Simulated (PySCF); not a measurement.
C5H3Br, SMILES C#CC=C=CBr. Atoms are numbered in the order given.

```xyz
9

C      3.8627    -0.8684     0.9939
C      2.9774    -0.0706     0.7492
C      1.9705     0.8912     0.4505
C      0.6710     0.6811     0.5968
C     -0.6104     0.4832     0.7263
Br    -1.6854    -0.2194    -0.6865
H      4.6359    -1.5805     1.2118
H      2.3075     1.8699     0.0796
H     -1.1804     0.6921     1.6347
```
Charge 0, spin multiplicity 1.

Coordinates come from a TPSSh-D3(BJ)/def2-SVP optimisation. The structure was generated by enumeration, and PubChem lists no compound with its InChIKey, so it may never have been made.

All values below come from PBE0/def2-TZVP (PySCF).

ESP charges are fitted to the potential on shells at 1.4 to 2.0 van der Waals radii. Atomic charges (e):

| atom | meta-Löwdin | ESP fit | Löwdin |
|---|---|---|---|
| C1 | -0.19 | -0.58 | -0.07 |
| C2 | -0.02 | ___ | -0.09 |
| C3 | -0.14 | ___ | -0.14 |
| C4 | 0.03 | 0.23 | -0.06 |
| C5 | -0.18 | ___ | -0.41 |
| Br6 | -0.01 | -0.01 | 0.31 |
| H7 | 0.18 | ___ | 0.13 |
| H8 | 0.16 | 0.23 | 0.18 |
| H9 | 0.16 | 0.25 | 0.15 |

Problem. Complete the blanks. (An estimate is asked for; the answer gives what the named calculation found.)

Solution. 
- C2, ESP fit: 0.31
- C3, ESP fit: -0.40
- C5, ESP fit: -0.38
- H7, ESP fit: 0.36

Problem. Give the Mayer and Wiberg (Löwdin basis) orders of the bonds. (Estimate from the structure and the level; the computed values follow.)

Solution. 
```
bond    Mayer  Wiberg
------  -----  ------
C1–C2    2.63    2.88
C2–C3    1.26    1.34
C3–C4    1.85    1.91
C4–C5    1.92    2.13
C5–Br6   1.10    1.58
C1–H7    0.98    0.92
C3–H8    0.92    0.78
C5–H9    0.92    0.85
```
